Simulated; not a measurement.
Molecule: SbF3, charge 0, multiplicity 3. 
Coordinates optimised at B3LYP-D3(BJ)/def2-TZVP:
```xyz
4

Sb     0.0798     0.0639     0.0272
F     -1.3620    -1.0901    -0.4643
F     -0.7420     1.8500     0.1777
F      1.6519    -1.1218     0.1325
```
Charge 0, spin multiplicity 3. This triplet is an excited state; the ground state of SbF3 is a closed-shell singlet.

Computed values are from the program. Cores are frozen in MP2, double hybrids, RPA and coupled cluster. Open shells: UHF or UKS. Spin-orbit coupling is left out. The frozen core is the preceding noble-gas configuration, with the filled d and f shells of earlier blocks. Elements after Kr use the def2 effective core potentials (scalar-relativistic). CBS(X,Y): correlation extrapolated as X^-3; Hartree-Fock from the larger set. The bracket is a focal-point correction in the basis named.

```yaml
atomisation energy De: 234.4 kcal/mol at RI-MP2/CBS(def2-TZVPP,def2-QZVPP)+[CCSD(T)-MP2]/def2-TZVPP
total_energy: -538.7402 Eh at RI-MP2/CBS(def2-TZVPP,def2-QZVPP)+[CCSD(T)-MP2]/def2-TZVPP
dipole_moment: 1.07 D at CCSD(T)/def2-SVPD
zero_point_energy: 2.9 kcal/mol at B3LYP-D3(BJ)/def2-TZVP, harmonic
highest_harmonic_wavenumber: 611 cm⁻¹ at B3LYP-D3(BJ)/def2-TZVP
T1 diagnostic: 0.019 at CCSD/def2-TZVPP
```
